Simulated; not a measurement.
Species: Rn V. Configuration: [Xe] 4f14 5d10 6p2 7p2 (not the ground configuration).

Method: Dirac Kohn-Sham, LDA (Slater exchange, Perdew-Wang correlation), spin-unpolarised, spherical densities, finite nucleus; open shells fill j = l - 1/2 first; Fermi nuclear charge, rms radius 5.6915 fm; computed with a radial shooting solver on a logarithmic mesh with Libxc functionals.

Energy parts (hartree):
total: -23593.0054
kinetic: 27939.5525
electron-nucleus: -59944.8120
Hartree: 8822.0862
exchange-correlation: -409.8321

Orbitals (lengths in bohr, moments of r in powers of bohr):
| orbital | occ. | eigenvalue (hartree) | <1/r> | small-component weight |
|---|---|---|---|---|
| 1s1/2 | 2 | -3613.854 | 109.1 | 1.09e-01 |
| 2s1/2 | 2 | -659.2630 | 27.22 | 2.53e-02 |
| 2p1/2 | 2 | -634.9369 | 27.19 | 2.55e-02 |
| 2p3/2 | 4 | -533.9640 | 21.08 | 2.21e-02 |
| 3s1/2 | 2 | -163.2226 | 9.959 | 8.59e-03 |
| 3p1/2 | 2 | -152.0704 | 9.878 | 8.55e-03 |
| 3p3/2 | 4 | -129.2378 | 8.269 | 7.56e-03 |
| 3d3/2 | 4 | -110.9208 | 8.174 | 7.45e-03 |
| 3d5/2 | 6 | -106.1358 | 7.828 | 7.20e-03 |
| 4s1/2 | 2 | -40.45619 | 4.252 | 3.03e-03 |
| 4p1/2 | 2 | -35.52524 | 4.147 | 2.94e-03 |
| 4p3/2 | 4 | -29.77524 | 3.588 | 2.55e-03 |
| 4d3/2 | 4 | -21.74031 | 3.401 | 2.35e-03 |
| 4d5/2 | 6 | -20.66844 | 3.279 | 2.25e-03 |
| 4f5/2 | 6 | -10.16777 | 2.976 | 1.90e-03 |
| 4f7/2 | 8 | -9.90856 | 2.930 | 1.86e-03 |
| 5s1/2 | 2 | -9.43705 | 1.828 | 8.91e-04 |
| 5p1/2 | 2 | -7.63785 | 1.714 | 8.04e-04 |
| 5p3/2 | 4 | -6.41812 | 1.510 | 6.79e-04 |
| 5d3/2 | 4 | -3.81433 | 1.270 | 4.99e-04 |
| 5d5/2 | 6 | -3.64481 | 1.227 | 4.73e-04 |
| 6p1/2 | 2 | -2.10269 | 0.6989 | 1.80e-04 |
| 6p3/2 | 0 | -1.87703 | 0.6319 | 1.55e-04 |
| 7p1/2 | 2 | -0.93749 | 0.3520 | 6.11e-05 |
| 7p3/2 | 0 | -0.86985 | 0.3304 | 5.66e-05 |

The highest occupied level is 7p1/2 at -25.510 eV. The configuration is held as typed, so some empty levels lie below it. The electron density at the nucleus is 3.743e+06 e/bohr^3.

Run on one thread of a shared host, so times are rough (Arm Neoverse N1): 0.22 s of CPU time, 0.23 s wall, 14 iterations on 2266 mesh points.
